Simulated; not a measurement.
S3+, 13 electrons, occupied as [Ne] 3s2 3p1.

All-electron calculation, Dirac Kohn-Sham, PBEsol, spin-unpolarised, spherical densities, point nucleus; open shells are shared between the two j in proportion to 2j + 1. Program: a radial shooting solver on a logarithmic mesh with Libxc functionals.

Energy parts (eV):
| part | energy |
|---|---|
| total | -10773.225 |
| kinetic | 10821.304 |
| electron-nucleus | -25191.264 |
| Hartree | 4241.740 |
| exchange-correlation | -645.004 |

Orbitals (lengths in bohr, moments of r in powers of bohr; <r^-3> diverges for s and p1/2; r(90%) holds 90 % of the orbital's charge):
orbital	occ.	eigenvalue (eV)	r(90%)	<r^-3>
1s1/2	2	-2444.690	0.173	-
2s1/2	2	-252.8559	0.750	-
2p1/2	2	-198.9302	0.732	-
2p3/2	4	-197.6613	0.735	81.01
3s1/2	2	-52.1671	2.25	-
3p1/2	0.333333	-40.3220	2.50	-
3p3/2	0.666667	-40.1883	2.51	8.584
3d3/2	0	-23.9936	3.14	0.5202
3d5/2	0	-23.9863	3.14	0.5186
4s1/2	0	-18.9638	4.98	-

The highest occupied level is 3p3/2 at -40.188 eV. For comparison, the ionisation energy in NIST's Atomic Spectra Database is 47.22 eV (semi-empirical). In exact Kohn-Sham theory the highest level is minus the ionisation energy, but local and semilocal functionals leave it too shallow, through self-interaction and a potential that decays too fast; potentials with the right tail come closer.

Beside tabulated values, note that spin-unpolarised runs miss the spin-polarisation part of the exchange energy of open shells.

The calculation behind this took 0.08 s on one thread of Arm Neoverse V1. The host was shared with other jobs.
